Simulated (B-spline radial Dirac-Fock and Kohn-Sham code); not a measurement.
**Electron momentum distribution of No³⁺: Compton profiles**

System: the No³⁺ ion in the configuration [Rn] 5f13, inside a Watson sphere of charge -3 and radius 1.6 Å (a model of the Madelung potential; inside it an electron's potential energy is raised by 27.0 eV).

The computed values come from a radial B-spline solver: the impulse approximation on Dirac-Fock densities. pz is in atomic units of momentum; subshell profiles are per electron, for a selection of subshells; open shells are spread over both j values by their weights.

```
 pz   J total   J 4f5/2   J 5p3/2   J 6p3/2
  0     9.427    0.0391     0.142     0.373
0.2     9.383    0.0391     0.142     0.373
0.3     9.322    0.0391     0.142     0.371
0.4     9.230    0.0391     0.142     0.365
0.5     9.105    0.0391     0.142     0.356
0.6     8.944    0.0391     0.142     0.341
0.8     8.531    0.0391     0.141     0.295
  1     8.041    0.0391     0.139     0.235
1.2     7.538    0.0391     0.137     0.173
1.4     7.072    0.0391     0.133     0.119
1.6     6.666    0.0391     0.128    0.0768
1.8     6.320    0.0391     0.121    0.0483
  2     6.020    0.0391     0.114    0.0311
2.5     5.365    0.0390    0.0908    0.0173
  3     4.725    0.0390    0.0666    0.0166
  4     3.517    0.0389    0.0295    0.0111
  5     2.667    0.0384    0.0142   0.00438
  7     1.861    0.0354    0.0113   0.00173
 10     1.237    0.0261   0.00477  0.000914
 15    0.6357    0.0107   0.00128  0.000193
 20    0.3679   0.00358  0.000900  0.000142
 30    0.1516  0.000382  0.000119  1.85e-05
 40   0.07464  4.96e-05  8.95e-05  1.34e-05
 60   0.02509  1.68e-06  4.04e-05  6.12e-06
100  0.006318    < 1e-6  3.81e-06    < 1e-6
```

J(0) = 9.427. The 6p3/2 subshell gives the largest part, 16 %.

Mean momentum ⟨p⟩ by subshell (a.u.): 1s1/2 138, 2s1/2 48.9, 2p1/2 62.8, 2p3/2 46.7, 3s1/2 23.7, 3p1/2 28.1, 3p3/2 23.3, 3d3/2 28.0, 3d5/2 26.7, 4s1/2 12.7, 4p1/2 14.4, 4p3/2 12.4, 4d3/2 14.1, 4d5/2 13.5, 4f5/2 15.0, 4f7/2 14.7, 5s1/2 6.63, 5p1/2 7.16, 5p3/2 6.22, 5d3/2 6.41, 5d5/2 6.15, 5f5/2 5.24, 5f7/2 5.07, 6s1/2 2.79, 6p1/2 2.86, 6p3/2 2.29.
